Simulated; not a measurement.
Consider the ligand exchange at the Si–C bond: `NC([TeH])[SiH2]F` + NH₃ → `N[SiH2]F` + `NC[TeH]`.

Computed with an electronic-structure code on PBE0-D4/def2-TZVP structures; ΔE is electronic, products minus reactants. CBS: MP2 limit from def2 TZ/QZ plus the TZ coupled-cluster correction, frozen cores. This one scheme is used for every species. Functionals use def2-TZVPP. def2 core potentials past Kr. For Te outer-core shells are correlated without core-valence functions, which leaves a few kJ/mol of doubt a bond. Each species was taken in one conformer, which may not be the lowest.

Task: Is it downhill or uphill in electronic energy at CCSD(T)/CBS, and by how much? (Best estimate.)

Result: The calculation gave: Downhill: ΔE = -13.2 kcal/mol.

Task: What do these levels give: PBE-D4, PBE0-D4, ωB97M-V, B2PLYP, r2SCAN, PBE0, MP2/def2-TZVPP, HF/def2-QZVPP, SCS-MP2/def2-QZVPP, HF/CBS(def2), MP2/CBS(def2), CCSD/CBS(def2)? (Best estimate.)

Result: the program gave: PBE-D4 -9.4, PBE0-D4 -11.6, ωB97M-V -14.1, B2PLYP -14.8, r2SCAN -12.1, PBE0 -13.1, MP2/def2-TZVPP -13.1, HF/def2-QZVPP -21.4, SCS-MP2/def2-QZVPP -14.6, HF/CBS(def2) -21.4, MP2/CBS(def2) -12.7, CCSD/CBS(def2) -14.8 kcal/mol.

Largest T1 diagnostic among the species: 0.012.

From PBE to PBE0 (25 % exact exchange), in def2-TZVPP and without D4, ΔE moves by −2.1 kcal/mol. The D4 term adds +2.6 kcal/mol with B3LYP and +1.5 kcal/mol with PBE0; it sums over pairs of atoms, weighted by their polarisabilities, and B3LYP, whose exchange is more repulsive, gets the larger term.

B3LYP here is the variant with VWN-RPA as its local correlation; programs differ in this.

Wall-clock times of runs on species here (4 to 11 atoms): PBE-D4/def2-TZVPP single point (4 runs), 1.1 to 5.5 s each on 2 threads; wB97M-V/def2-TZVPP single point (4 runs), 1.9 to 25 s each on 2 threads; MP2/def2-QZVPP single point (3 runs), 8.5 to 29 s each on 2 threads, plus one NVIDIA H100 GPU for one of the runs; PBE0-D4/def2-TZVP vibrational analysis (3 runs), 7.5 to 93 s each on 2 threads. They ran on AMD EPYC 7R13 or Arm Neoverse V1 (where recorded). Some hosts and some GPUs were shared, and the program was a development build.
